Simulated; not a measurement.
All-electron atom: Tm II in [Kr] 4d10 4f13 5s2 5p4 6s1 6p2 (not the ground configuration). All-electron calculation, scalar-relativistic Kohn-Sham, exchange-only LDA, spin-polarised, spherical densities, finite nucleus; open shells are filled with parallel spins first (spin-orbit coupling, left out, can overturn this in heavy ions); Fermi nuclear charge, rms radius 5.2256 fm. Program: a radial shooting solver on a logarithmic mesh with Libxc functionals.

Normalised radial functions P(r) = r R(r), r in bohr:

```
   r/bohr * 6s down (the largest magnitude, 0.649, reaches the edge; | marks zero)
  0.00299                             | *
 0.004084                             | *
  0.00558                             |  *
 0.007623                             |  *
   0.0105                             |  *
  0.01434                             | *
  0.01959                             |*
  0.02677                            *|
  0.03657                          *  |
  0.05036                         *   |
   0.0688                         *   |
  0.09399                             *
   0.1284                             |   *
   0.1768                             |     *
   0.2416                             |*
     0.33                      *      |
   0.4509                     *       |
   0.6209                             |  *
   0.8483                             |             *
    1.159                             |          *
    1.583                       *     |
     2.18     *                       |
    2.979  *                          |
    4.069           *                 |
    5.559                     *       |
    7.656                           * |
    10.46                             *
    14.29                             *
```

6s down (empty): eigenvalue -9.731 eV, 5 radial nodes at r = 0.0241, 0.0956, 0.248, 0.575, 1.43 bohr, <r> = 3.10 bohr, 90 % of the charge inside 4.52 bohr.

The run behind this took 0.37 s of wall time on one thread of Arm Neoverse N1. The host was shared, so the time is rough.
